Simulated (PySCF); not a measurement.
Telling isomers of C₆H₈ClNSi apart by NMR

PySCF calculation with geometry from GFN2-xTB and PBE0/pcSseg-1 with gauge-including orbitals; no solvent, equivalent nuclei averaged, a single conformation, non-relativistic.

References, each an isolated molecule treated in the same way: ¹H (σref 31.72), ¹³C (σref 186.93) vs TMS. Where no couplings were computed, multiplicities follow the n + 1 count of equivalent neighbours, and m marks all less simple cases (inequivalent or close neighbours, rings, F or P nearby). Shifts are as computed. Against solution values, carbons near 30 ppm lie about +3 ppm off and those near 130 ppm about +5 ppm; carbons on Cl a further +6 ppm. Of 1211 compounds with measured shifts, 218 miss one by over three times the rms of a fit or turn the order of signals round; such compounds aren't used in these exercises. Carbons bonded to Cl come out too deshielded.

(1) Tabulate the signals of `C[SiH2]c1ccc(Cl)cn1`, `C/N=C/C1=CC=C(Cl)[SiH2]1` and their relative energies.

(2) What is the quickest way to tell C[SiH2]c1ccc(Cl)cn1 from C/N=C/C1=CC=C(Cl)[SiH2]1?

Results:

(1) 
```json
{"SMILES": "C[SiH2]c1ccc(Cl)cn1", "carbon types": "2×C 3×CH 1×CH3", "δC": "165.6, 154.6, 143.9, 140.1, 137.0, -8.1", "δH": "8.97 (s, 1H), 7.79 (m, 1H), 7.69 (m, 1H), 4.80 (q, 2H), 0.60 (t, 3H)", "E rel. (kcal/mol)": "0.0"}
{"SMILES": "C/N=C/C1=CC=C(Cl)[SiH2]1", "carbon types": "2×C 3×CH 1×CH3", "δC": "170.1, 159.5, 155.9, 151.3, 150.1, 43.6", "δH": "8.28 (s, 1H), 7.00 (m, 1H), 6.94 (m, 1H), 4.66 (s, 2H), 3.67 (s, 3H)", "E rel. (kcal/mol)": "36.7"}
```

Energies are electronic energies at PBE0/pcSseg-1 on these geometries, without zero-point or thermal terms, each for the one conformer computed, which needn't be the lowest.

(2) Both give the same number of carbon signals, with the same numbers of each carbon type, so the positions decide. The first has a methyl carbon bonded to Si (CH3) at -8.1 ppm, the second a methyl carbon bonded to N (CH3) at 43.6 ppm. Their most deshielded carbons lie at 165.6 and 170.1 ppm. In the proton spectra the most deshielded non-exchanging signals are 8.97 (s, 1H) and 8.28 (s, 1H).

Run times: of two timed runs behind this (PBE0/pcSseg-1 NMR shielding; inputs of 17 atoms), the shorter took 39 s of wall time and the longer 69 s, on one thread of Arm Neoverse V2 or Intel Xeon at 2.5 GHz. The hosts were shared with other jobs.
